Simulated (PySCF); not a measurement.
PySCF was given this input:
```python
from pyscf import gto, scf, dft

mol = gto.M(
    atom='''
C     1.237515    0.199390   -0.321373
C     0.071361   -0.375611    0.364788
N    -1.180225    0.144522   -0.151643
H     2.224295   -0.116241   -0.049259
H     1.105204    0.902028   -1.117768
H     0.184512   -0.222588    1.462452
H     0.049767   -1.470721    0.229130
H    -1.189510    1.157342   -0.108729
H    -1.965957   -0.204149    0.385192
''',
    basis='6-31g*',
    charge=0,
    spin=1,
    verbose=4,
)

mf = dft.UKS(mol)
mf.xc = 'b3lyp'
mf.kernel()
mf.analyze()
```

Give the <S^2> at the level B3LYP/6-31G* in PySCF.

0.754

Give the total energy at the level B3LYP/6-31G*.

-134.4922 Eh

Predict the nuclear repulsion energy, which depends only on the nuclear charges and the geometry.

76.7448 Eh

Estimate the dipole moment that B3LYP/6-31G* returns for this input.

1.38 D

The <S^2>, total energy and dipole moment belong to the state on which the SCF converged, which isn't shown to be the lowest.
